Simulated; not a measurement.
Reactions of `C[SiH]1C=CO1`.

Computed with an electronic-structure code on PBE0-D4/def2-TZVP structures; ΔE is electronic, products minus reactants. CBS: MP2 limit from def2 TZ/QZ plus the TZ coupled-cluster correction, frozen cores. This one scheme is used for every species, atoms too. Functionals use def2-TZVPP. B3LYP here is the variant with VWN-RPA as its local correlation; programs differ in this. No spin–orbit coupling; open shells (•) take unrestricted orbitals. Spin–orbit coupling would lower the free atoms: a little for C, O, Si. For K outer-core shells are correlated without core-valence functions, so the limit isn't a true one: a few kJ/mol of doubt a bond, and 10 to 20 or more in all where bonds break to atoms. Scalar relativity is left out up to krypton. One conformer a species, not always the lowest.

```tsv
reaction	CCSD(T)/CBS(def2) (kcal/mol)
`C[SiH]1C=CO1` + H–F → `F[SiH]1C=CO1` + CH₄	-34.6
`C[SiH]1C=CO1` → 3 C• + 6 H• + O• + Si•	1062.9
`C[SiH]1C=CO1` + `[SH][K]` → `C[S][K]` + `C1=C[SiH2]O1`	22.8
`C[SiH]1C=CO1` + `FCSS` → `CSSCF` + `C1=C[SiH2]O1`	?
`C[SiH]1C=CO1` → `[SiH3]C1=CCO1`	54.0
`C[SiH]1C=CO1` → `C1=C[SiH2]O1` + `[CH2]` (triplet)	116.9
`C[SiH]1C=CO1` + H₂ → `C1=C[SiH2]O1` + CH₄	?
`C[SiH]1C=CO1` → `CC1[SiH2]C1=O`	?
`C[SiH]1C=CO1` → `C#C[SiH2]CO`	43.8
```

Problem. Fill in the missing values. (Best estimate.)

Solution. Computed: `C[SiH]1C=CO1` + `FCSS` → `CSSCF` + `C1=C[SiH2]O1`: +11.5 kcal/mol; `C[SiH]1C=CO1` + H₂ → `C1=C[SiH2]O1` + CH₄: -3.4 kcal/mol; `C[SiH]1C=CO1` → `CC1[SiH2]C1=O`: +51.0 kcal/mol.

Largest T1 diagnostic: 0.016, for `CC1[SiH2]C1=O`.

Wall times of runs on species here (2 to 11 atoms): PBE0-D4/def2-TZVPP single point (14 runs), 0.05 to 4 s each; PBE0-D4/def2-TZVP relaxation (14 runs), 0.15 to 43 s each; PBE0-D4/def2-TZVP vibrational analysis (10 runs), 0.15 s to 2.9 min each; CCSD(T)/def2-TZVPP single point (14 runs), 0.1 s to 2.9 min each. They ran on 2 to 4 threads of various AMD EPYC and Arm Neoverse processors (where recorded). Some hosts were shared, and the program was a development build.
